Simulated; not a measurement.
A nudged elastic band was laid between two geometries of C₂H₉InO (13 atoms, charge 0, multiplicity 1).

Method: UKS PBE0-D4/def2-SVP.

```json
{
 "movable images": "9",
 "climbing image": "yes",
 "spring": "5.0 eV/Å²",
 "optimiser": "quadratic models (default)",
 "start path": "through a guess of the saddle point",
 "force threshold": "0.03 eV/Å",
 "iteration limit": "60",
 "end points": "relaxed"
}
```

First end point:

```xyz
13
Properties=species:S:1:pos:R:3
In 0.381 0.087 0.622
H 1.987 -0.167 1.286
C 0.049 1.865 -0.600
C -1.300 -1.068 1.366
H 1.866 -1.525 -1.260
O 0.944 -1.250 -1.344
H 0.953 2.168 -1.150
H -0.771 1.710 -1.319
H -0.240 2.711 0.044
H -1.212 -1.251 2.448
H -2.256 -0.559 1.172
H -1.320 -2.044 0.858
H 0.920 -0.678 -2.122
```

Last end point:

```xyz
13
Properties=species:S:1:pos:R:3
In -0.443 0.116 -0.083
H 3.441 -1.748 -0.018
C -0.256 2.195 -0.630
C -1.511 -1.012 1.400
H 2.733 -1.659 -0.296
O 0.650 -1.168 -1.206
H 0.792 2.510 -0.513
H -0.543 2.331 -1.684
H -0.893 2.832 -0.001
H -1.327 -0.613 2.409
H -2.593 -0.969 1.204
H -1.177 -2.058 1.353
H 1.126 -0.756 -1.935
```

Question: What changes between the two ends?

Answer: Bonds broken: In1–H2, H5–O6. Bonds formed: H2–H5. C2H9InO becomes C2H7InO + H2.

Question: What energy profile does the band end with?

Answer: It converged. The highest image is number 5 of 0 to 10, 90.7 kJ/mol above the first end and 55.5 kJ/mol above the last; the last end lies 35.2 kJ/mol above the first. A vibrational analysis at the climbing image gives one clearly imaginary mode, 1024i cm⁻¹: a first-order saddle point. The orbitals stay closed-shell, which can raise the energy where a bond breaks towards radicals; this wasn't checked here.

| image | path coordinate (Å) | energy (kJ/mol) | In1–H2 (Å) | H5–O6 (Å) | H2–H5 (Å) |
| --- | --- | --- | --- | --- | --- |
| 0 | 0.00 | 0.0 | 1.76 | 0.97 | 2.89 |
| 1 | 0.60 | -0.1 | 1.76 | 0.97 | 2.89 |
| 2 | 1.20 | 0.4 | 1.76 | 0.97 | 2.75 |
| 3 | 1.80 | 5.6 | 1.78 | 0.97 | 2.21 |
| 4 | 2.41 | 23.2 | 1.84 | 0.99 | 1.61 |
| 5 | 3.01 | 90.7 | 2.14 | 1.34 | 0.97 |
| 6 | 3.67 | 46.9 | 2.60 | 2.00 | 0.78 |
| 7 | 4.32 | 36.8 | 3.20 | 2.40 | 0.77 |
| 8 | 4.98 | 36.0 | 3.63 | 2.37 | 0.77 |
| 9 | 5.64 | 35.4 | 4.01 | 2.34 | 0.77 |
| 10 | 6.30 | 35.2 | 4.31 | 2.33 | 0.77 |

Question: What is the geometry of the highest image?

Answer: 
```xyz
13
Properties=species:S:1:pos:R:3
In -0.079 0.026 0.088
H 1.927 -0.624 0.433
C 0.069 2.055 -0.612
C -1.276 -1.167 1.407
H 1.653 -1.036 -0.407
O 0.784 -1.352 -1.373
H 1.128 2.341 -0.683
H -0.388 2.140 -1.610
H -0.445 2.748 0.069
H -1.047 -0.926 2.455
H -2.348 -0.994 1.233
H -1.043 -2.224 1.221
H 1.063 -0.987 -2.222
```

Question: What are the harmonic wavenumbers there?

Answer: 1024i, 19, 29, 112, 127, 138, 263, 481, 486, 492, 537, 635, 677, 701, 718, 744, 751, 1187, 1190, 1362, 1428, 1430, 1432, 1436, 1615, 1943, 3067, 3070, 3179, 3183, 3190, 3195, 3874 cm⁻¹.

The run took 12 min on 4 threads of Arm Neoverse N1 (shared host), peak memory 0.4 GiB.
